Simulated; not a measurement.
CH$_{3}$O, charge -1, singlet, geometry from GFN2-xTB (a state made from the parent by changing its charge) (a gas-phase anion, which may not be bound at this level); PBE/6-311G** run with an electronic-structure code.

The program was given this input:
Input:
```yaml
crystal:
  periodic: [false, false, false]
  atoms:
    - {symbol: C, position_ang: [-0.51390156, 0.07626767, 0.02223563]}
    - {symbol: O, position_ang: [0.76449148, -0.11345749, -0.03307821]}
    - {symbol: H, position_ang: [-1.00021609, -0.07494676, 1.06091615]}
    - {symbol: H, position_ang: [-0.87862308, 1.13345583, -0.27366344]}
    - {symbol: H, position_ang: [-1.15368332, -0.60845513, -0.65604075]}
basis:
  gaussian:
    orbitals: 6-311G__.json
    fitting: {mean_field: def2-universal-JKFIT}
hamiltonian:
  xc: pbe
total_charge: -1
```
The basis file holds 6-311G** in the JSON format of the Basis Set Exchange.

Output, abridged:

```
Functional definition: PBE
206 factors; integrals over basis functions are off by at most 4.4e-1 eV
mean field evaluation 1: about -3128.1190 eV, gradient 1.4e1 eV
mean field evaluation 2: about -3127.8326 eV, gradient 1.8e1 eV
mean field evaluation 4: about -3128.6622 eV, gradient 2.1e0 eV
mean field evaluation 8: about -3128.6731 eV, gradient 2.0e-3 eV
mean field -3128.67306810 eV, -114.9766145618 hartree, gradient 2.5e-5 eV, S^2 0.000000; 0 other end points of the search recorded, 0 dependent functions left out
reference -3128.67309350 eV, -114.9766154952 hartree; 9, 9 occupied and 45, 45 virtual orbitals, 206 factors
Total energy: -3128.67309350 eV, -114.9766154952 hartree
```
